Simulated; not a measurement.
Two members of one family (Series SbH2X), computed with an electronic-structure code in the gas phase; def2 core potentials for Sb, no spin–orbit coupling. The two geometries come from different levels. Binding counts from free atoms in the multiplicity of their measured ground term, without zero-point energy. The structures are stationary points that may keep the symmetry of their start.

First: SbH2Et (singlet, charge 0, PBE0-D4/def2-SVP geometry).

```tsv
atom	x (Å)	y (Å)	z (Å)
Sb1	1.333	-1.371	0.157
H2	0.472	-2.779	0.639
H3	0.955	-1.661	-1.495
C4	-0.385	-0.042	0.448
C5	-0.184	1.314	-0.205
H6	-0.514	0.056	1.538
H7	-1.275	-0.553	0.057
H8	-1.042	1.980	-0.016
H9	0.714	1.827	0.174
H10	-0.075	1.229	-1.298
```

| level | HOMO (eV) | LUMO (eV) | gap (eV) | binding per atom (eV) |
| --- | --- | --- | --- | --- |
| PBE-D4/def2-SVP | -5.84 | -0.74 | 5.09 | 3.46 |
| PBE-D4/def2-TZVP | -5.94 | -1.01 | 4.93 | 3.45 |
| r2SCANh-D4/def2-TZVP | -6.54 | -0.46 | 6.07 | 3.39 |
| PBE0-D4/def2-SVP | -6.87 | 0.02 | 6.89 | 3.42 |
| BHLYP-D4/def2-TZVP | -7.84 | 0.46 | 8.30 | 3.35 |

Second: SbH2(iPr) (singlet, charge 0, r2SCAN-D4/def2-SVP geometry).

```xyz
13

Sb   -1.796    0.357   -1.059
H    -2.769    0.781    0.295
H    -1.519    2.019   -1.408
C     0.046    0.189    0.171
C     1.274    0.212   -0.732
C    -0.019   -1.068    1.031
H     0.044    1.082    0.818
H     1.339    1.137   -1.328
H     1.279   -0.641   -1.433
H     2.199    0.141   -0.131
H     0.887   -1.159    1.657
H    -0.888   -1.068    1.708
H    -0.076   -1.981    0.412
```

Problem. Estimate the same table for the second.

Solution. 
```json
{"level": "PBE-D4/def2-SVP", "HOMO (eV)": "-5.75", "LUMO (eV)": "-0.84", "gap (eV)": "4.91", "binding per atom (eV)": "3.67"}
{"level": "PBE-D4/def2-TZVP", "HOMO (eV)": "-5.85", "LUMO (eV)": "-1.08", "gap (eV)": "4.76", "binding per atom (eV)": "3.66"}
{"level": "r2SCANh-D4/def2-TZVP", "HOMO (eV)": "-6.43", "LUMO (eV)": "-0.57", "gap (eV)": "5.86", "binding per atom (eV)": "3.59"}
{"level": "PBE0-D4/def2-SVP", "HOMO (eV)": "-6.78", "LUMO (eV)": "-0.08", "gap (eV)": "6.70", "binding per atom (eV)": "3.63"}
{"level": "BHLYP-D4/def2-TZVP", "HOMO (eV)": "-7.73", "LUMO (eV)": "0.42", "gap (eV)": "8.15", "binding per atom (eV)": "3.54"}
```

Timing: 18 timed runs behind this (inputs of 10 to 13 atoms) needed 1.1 to 25 s of wall time each (median 4.6 s), on 2 to 4 threads of Arm Neoverse V1 or Intel Xeon at 2.5 GHz. Among them: PBE-D4/def2-SVP single point (2 runs, 10 to 13 atoms), 1.1 to 2.5 s each on 2 to 4 threads; BHLYP-D4/def2-TZVP single point (2 runs, 10 to 13 atoms), 2.6 to 6.5 s each on 2 to 4 threads; r2SCANh-D4/def2-TZVP single point (2 runs, 10 to 13 atoms), 4.8 to 9.1 s each on 2 to 4 threads; r2SCAN-D4/def2-SVP relaxation (13 atoms), 25 s on 4 threads. Each time covers all that its run computed. The hosts were shared with other jobs. The program was a development build.
